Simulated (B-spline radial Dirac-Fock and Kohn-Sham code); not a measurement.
# X-ray form factors of meitnerium in several charge states

Model: Dirac-Fock densities. Program: a B-spline atomic structure program.

Configurations: Mt³³⁺ [Xe] 4f14 5d8; Mt³⁴⁺ [Xe] 4f14 5d7; Mt³⁶⁺ [Xe] 4f14 5d5. The first column is f₀ of Mt³³⁺, the others are differences from it.

```
s (Å⁻¹)   Mt³³⁺  Δ Mt³⁴⁺  Δ Mt³⁶⁺
      0  76.000   -1.000   -3.000
   0.05  75.854   -0.992   -2.978
    0.1  75.419   -0.970   -2.912
   0.15  74.703   -0.934   -2.805
    0.2  73.724   -0.884   -2.661
   0.25  72.500   -0.824   -2.484
    0.3  71.057   -0.755   -2.280
   0.35  69.423   -0.679   -2.056
    0.4  67.629   -0.599   -1.818
   0.45  65.707   -0.516   -1.575
    0.5  63.688   -0.434   -1.331
    0.6  59.487   -0.280   -0.870
    0.7  55.254   -0.148   -0.473
    0.8  51.169   -0.047   -0.166
    0.9  47.358   +0.020   +0.044
      1  43.888   +0.057   +0.162
    1.1  40.780   +0.069   +0.204
    1.2  38.018   +0.062   +0.190
    1.4  33.371   +0.023   +0.077
    1.6  29.582   -0.017   -0.045
```

Values without a named source are computed, but for edge energies of neutral atoms, which are taken from tables.
